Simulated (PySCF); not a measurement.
# Steps of a relaxation of Yb(HCOO)2

Yb(HCOO)2 (singlet in the valence; each metal's 4f electrons, 14 of them, lie in its core potential, out of spins and levels). PySCF 2.14.0, RKS PBE, Yb lcecp-0-SVP with ECP60, O def2-SVP, C def2-SVP, H def2-SVP; non-relativistic Hamiltonian with scalar-relativistic core potentials where named; density fitting; no spin-orbit coupling. Origin of the start: template. Columns: position (Å) and force (eV/Å). Energies are counted from the last step; some of the 7 steps are shown. Forces carry noise of the integration grid, about 0.01 to 0.03 eV/Å.

Run from Python with OMP_NUM_THREADS=2. Where DIIS fails, smearing, a level shift and second-order steps follow.
It took 66 s on 2 threads of Arm Neoverse N1, with other jobs on the host, from the converged density of the start.

```xyz
9
step 0  E = 0.360 eV
Yb    0.0000    0.0000    0.0000     0.00    0.00    0.00
O     0.7778    0.7778    2.3089     0.74    0.74   -0.41
O    -0.7778   -0.7778    2.3089    -0.74   -0.74   -0.41
C     0.0000    0.0000    2.9289     0.00    0.00   -1.29
H     0.0000    0.0000    4.0289     0.00    0.00    0.75
O     0.7778   -0.7778   -2.3089     0.74   -0.74    0.41
O    -0.7778    0.7778   -2.3089    -0.74    0.74    0.41
C     0.0000    0.0000   -2.9289     0.00    0.00    1.29
H     0.0000    0.0000   -4.0289     0.00    0.00   -0.75
```

```xyz
9
step 2  E = 0.085 eV
Yb    0.0000    0.0000    0.0000     0.00    0.00    0.00
O     0.8010    0.8010    2.2187    -0.26   -0.26   -0.29
O    -0.8010   -0.8010    2.2187     0.26    0.26   -0.29
C     0.0000    0.0000    2.8077     0.00    0.00    0.14
H     0.0000    0.0000    3.9446     0.00    0.00   -0.34
O     0.8010   -0.8010   -2.2187    -0.26    0.26    0.29
O    -0.8010    0.8010   -2.2187     0.26   -0.26    0.29
C     0.0000    0.0000   -2.8077     0.00    0.00   -0.14
H     0.0000    0.0000   -3.9446     0.00    0.00    0.34
```

```xyz
9
step 4  E = 0.001 eV
Yb    0.0000    0.0000    0.0000     0.00    0.00    0.00
O     0.7978    0.7978    2.1230    -0.02   -0.02   -0.04
O    -0.7978   -0.7978    2.1230     0.02    0.02   -0.04
C     0.0000    0.0000    2.7157     0.00    0.00    0.20
H     0.0000    0.0000    3.8438     0.00    0.00   -0.09
O     0.7978   -0.7978   -2.1230    -0.02    0.02    0.04
O    -0.7978    0.7978   -2.1230     0.02   -0.02    0.04
C     0.0000    0.0000   -2.7157     0.00    0.00   -0.20
H     0.0000    0.0000   -3.8438     0.00    0.00    0.09
```

Problem. Where does the relaxation end?

Solution. It converges at step 6 in D2d:
```xyz
9
step 6  E = 0
Yb    0.0000    0.0000    0.0000
O     0.7966    0.7966    2.1253
O    -0.7966   -0.7966    2.1253
C     0.0000    0.0000    2.7214
H     0.0000    0.0000    3.8460
O     0.7966   -0.7966   -2.1253
O    -0.7966    0.7966   -2.1253
C     0.0000    0.0000   -2.7214
H     0.0000    0.0000   -3.8460
```

Problem. How did the contacts change?

Solution. 
```csv
contact,start (Å),end (Å)
Yb1–O2 (HCOO),2.558,2.405
Yb1–O6 (HCOO),2.558,2.405
```


An lcecp potential fixes the number of 4f electrons, so in runs with it no electron can move into or out of that shell.
